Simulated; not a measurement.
`[Cl][Zn][Br]` + CH₃SH → `C[S][Zn][Br]` + HCl at 600 K and 1 bar (ligand exchange at a Zn–Cl bond).

Gas-phase electronic energies from the program, PBE0-D4/def2-TZVP geometries. CBS: MP2 limit from def2 TZ/QZ plus the TZ coupled-cluster correction, frozen cores. This one scheme is used for every species. For Br outer-core shells are correlated without core-valence functions, which leaves a few kJ/mol of doubt a bond. Scalar relativity is left out up to krypton. One conformer a species, not always the lowest.

```csv
species,CCSD(T)/CBS energy (Eh),H − E (kJ/mol),S (J/(mol·K))
`[Cl][Zn][Br]`,-4811.59312,38.2,336.0
CH₃SH,-438.22835,152.3,296.8
`C[S][Zn][Br]`,-4789.42259,154.6,429.5
HCl,-460.38127,35.4,207.2
```

H − E and S are ideal-gas, rigid-rotor, harmonic terms from PBE0-D4/def2-TZVP, for one conformer and one mirror image of each species. 1 Eh = 2625.50 kJ/mol, R = 8.31446 J/(mol·K).

Q: By hand: ΔE, ΔH, ΔS and ΔG.

A: ΔE = (-4789.42259) + (-460.38127) − (-4811.59312) − (-438.22835) = 0.01761 Eh = 46.2 kJ/mol. Δ(H − E) = 154.6 + 35.4 − 38.2 − 152.3 = -0.5, so ΔH = 45.7 kJ/mol. ΔS = 429.5 + 207.2 − 336.0 − 296.8 = 3.9 J/(mol·K). ΔG = 45.7 − 600 × (3.9)/1000 = 43.4 kJ/mol.

Q: By hand: the equilibrium constant, and the temperature at which ΔG would vanish if ΔH and ΔS stayed fixed.

A: log₁₀ K = −ΔG/(RT ln 10) = -3.8. ΔG = 0 at ΔH/ΔS = 11718 K, far beyond where these terms or the molecules hold.

The number of gas molecules stays the same, so ΔS is small and ΔH decides. A doubt of 5 kJ/mol in ΔE shifts log₁₀ K by 0.4 here. Other conformers and mirror images would add mixing entropy, several J/(mol·K) or more a flexible species. These are equilibria of isolated gas molecules and say nothing of rates. Largest T1 diagnostic: 0.012 (customary marks: 0.02 for closed shells, 0.045 for open ones).

Wall-clock times of runs on species here (2 to 7 atoms): PBE0-D4/def2-TZVP relaxation (4 runs), 0.65 to 27 s each; PBE0-D4/def2-TZVP vibrational analysis (4 runs), 1.5 to 73 s each. They ran on 2 to 4 threads of various Arm Neoverse and Intel Xeon processors (where recorded). Some hosts were shared, and the program was a development build.
